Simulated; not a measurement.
Reaction (substitution at a C–C bond): `[CH3][AlH][CH2]CCl` + H₂Te → `[CH3][AlH][CH2][TeH]` + `CCl`

Calculated with an electronic-structure code (gas phase, PBE0-D4/def2-TZVP geometries, no zero-point term in ΔE). CCSD(T)/CBS is the MP2 limit (def2-TZVPP, def2-QZVPP) plus CCSD(T) − MP2 in def2-TZVPP, frozen cores. This one scheme is used for every species. DFT in def2-TZVPP. B3LYP here is the variant with VWN-RPA as its local correlation; programs differ in this. Elements past krypton have def2 core potentials. For Te outer-core shells are correlated without core-valence functions, which leaves a few kJ/mol of doubt a bond. One conformer a species, not always the lowest. Close contacts that the SMILES don't draw, and that count in the energies: Te···Al 2.86 Å in `[CH3][AlH][CH2][TeH]`.

(1) Is it downhill or uphill in electronic energy at CCSD(T)/CBS, and by how much? (Best estimate.)

(2) What do these levels give: r2SCAN-D4, B3LYP-D4, ωB97X-V, r2SCAN, HF/def2-TZVPP, MP2/def2-QZVPP? (An estimate is asked.)

Largest T1 diagnostic among the species: 0.011.

Answers

(1) Computed: Downhill: ΔE = -38.8 kJ/mol.

(2) The calculation gave: r2SCAN-D4 -32.9, B3LYP-D4 -28.1, ωB97X-V -24.0, r2SCAN -32.8, HF/def2-TZVPP -14.8, MP2/def2-QZVPP -42.0 kJ/mol.

In def2-TZVPP, CCSD(T) changes the Hartree–Fock value by −17.0 kJ/mol (the triples alone add −4.5 kJ/mol) and MP2 changes it by −23.1 kJ/mol. The D4 term adds −4.2 kJ/mol with B3LYP and −2.0 kJ/mol with PBE0; it sums over pairs of atoms, weighted by their polarisabilities, and B3LYP, whose exchange is more repulsive, gets the larger term.

Wall-clock times of runs on species here (3 to 13 atoms): PBE0-D4/def2-TZVPP single point (4 runs), 0.25 to 4.2 s each on 2 to 4 threads; wB97X-V/def2-TZVPP single point (4 runs), 0.75 to 11 s each on 2 to 4 threads; CCSD(T)/def2-QZVPP single point (2 runs), 3 to 28 s each on 2 threads; CCSD(T)/def2-TZVPP single point (4 runs), 0.75 s to 4 min each on 2 to 4 threads. The processor was Arm Neoverse V1 (where recorded). Some hosts were shared, and the program was a development build.
